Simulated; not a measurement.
Breaking the Al1–H2 bond in AlH6N (SMILES N.[AlH3]) (multiplicity 1 held, fragments rigid). Energies count from the point at 1.597 Å.
Geometry at that point (charge 0, multiplicity 1):
```xyz
8

Al    -0.6463    -0.1085     0.4767
H      0.0671    -0.8154     1.7178
H     -1.0928     1.4142     0.6527
H     -1.5252    -1.0271    -0.4891
N      1.0080     0.1692    -0.7435
H      0.7469     0.6228    -1.6143
H      1.4448    -0.7187    -0.9734
H      1.7049     0.7502    -0.2863
```

Signs of static correlation in cc-pV(T+d)Z, with CASSCF(2,2), from runs.

| R (Å) | T1 of restricted CCSD | ⟨S²⟩ of UHF | largest double amplitude of restricted CCSD | weight of the CASSCF reference in MRCISD | CASSCF natural occupations |
|---|---|---|---|---|---|
| 1.277 | 0.008 | 0.000 | 0.029 | 0.904 | 1.99 0.01 |
| 1.437 | 0.008 | 0.000 | 0.029 | 0.903 | 1.99 0.01 |
| 1.597 | 0.008 | 0.000 | 0.029 | 0.903 | 1.98 0.02 |
| 1.756 | 0.008 | 0.000 | 0.029 | 0.903 | 1.97 0.03 |
| 1.916 | 0.009 | 0.000 | 0.029 | 0.903 | 1.96 0.04 |
| 2.155 | 0.010 | 0.000 | 0.055 | 0.904 | 1.94 0.06 |
| 2.395 | 0.013 | 0.000 | 0.102 | 0.904 | 1.92 0.08 |
| 2.794 | 0.022 | 0.502 | 0.142 | 0.905 | 1.84 0.16 |
| 3.193 | … | 0.790 | 0.277 | 0.905 | 1.73 0.27 |
| 3.672 | 0.065 | 0.928 | 0.443 | 0.906 | 1.54 0.46 |
| 4.311 | 0.109 | 0.985 | … | 0.906 | 1.29 0.71 |
| 5.109 | 0.148 | 0.999 | 1.038 | 0.906 | 1.12 0.88 |

Task: Complete the blanks.

Result: 
- 3.193, T1 of restricted CCSD: 0.037
- 4.311, largest double amplitude of restricted CCSD: 0.723

Doubts at one or more of the structures used: a restricted determinant that unrestricted orbitals would lower (R-CCSD(T)/cc-pV(T+d)Z); T1 above 0.05 (R-CCSD(T)/cc-pV(T+d)Z, U-CCSD(T)/cc-pV(T+d)Z); other coupled-cluster roots lie near (R-CCSD(T)/cc-pV(T+d)Z); a spin-contaminated determinant (U-CCSD(T)/cc-pV(T+d)Z).
